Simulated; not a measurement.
Relaxation of CH4AlCl2F (9 atoms, charge 0, multiplicity 1), to a largest force component of 0.03 eV/Å in at most 50 steps.

Method: RKS PBE0/def2-SVP.

```xyz
9
Properties=species:S:1:pos:R:3
Al 0.059 0.254 -0.140
F 0.163 0.303 1.542
Cl 1.869 0.569 -1.144
C -1.659 0.034 -0.982
H -2.071 -0.950 -0.707
H -2.369 0.800 -0.632
H -1.592 0.091 -2.079
Cl 0.264 -2.859 1.270
H 0.280 -1.756 2.020
```

Task: Where does it end, and by what steps?

Result: It converged. The force dipped under the threshold on the way, but the program's further checks kept it going. After 20 steps the energy has fallen by 0.184 eV; Cl8 moved furthest, 0.70 Å. Joined: Al1–Cl8 (3.42 → 2.62 Å).

```
step  energy less start (eV)  largest force component (eV/Å)  accepted
   0                  0.0000                           1.082       yes
   1                 -0.0711                           0.520       yes
   2                 -0.1397                           0.213       yes
   3                 -0.1624                           0.325       yes
   4                 -0.1684                           0.265       yes
   5                 -0.1730                           0.041       yes
   6                 -0.1738                           0.036       yes
   7                 -0.1739                           0.233       yes
   8                 -0.1765                           0.022       yes
   9                 -0.1779                           0.029       yes
  10                 -0.1604                           0.659        no
  11                 -0.1795                           0.085       yes
  12                 -0.1757                           0.272        no
  13                 -0.1808                           0.046       yes
  14                 -0.1815                           0.049       yes
  15                 -0.1815                           0.154        no
  16                 -0.1823                           0.034       yes
  17                 -0.1828                           0.041       yes
  18                 -0.1831                           0.082       yes
  19                 -0.1834                           0.056       yes
  20                 -0.1836                           0.014       yes
```

```xyz
9
Properties=species:S:1:pos:R:3
Al 0.016 0.024 0.027
F 0.027 0.161 1.722
Cl 1.830 0.605 -0.870
C -1.670 -0.037 -0.914
H -2.419 -0.626 -0.363
H -2.075 0.981 -1.041
H -1.559 -0.472 -1.919
Cl 0.433 -2.461 0.726
H 0.361 -1.688 1.782
```

Whether the end is a true minimum wasn't checked by a vibrational analysis.

Run time: 59 s on 2 threads of Arm Neoverse V2, with other jobs on the host, peak memory 0.22 GiB.
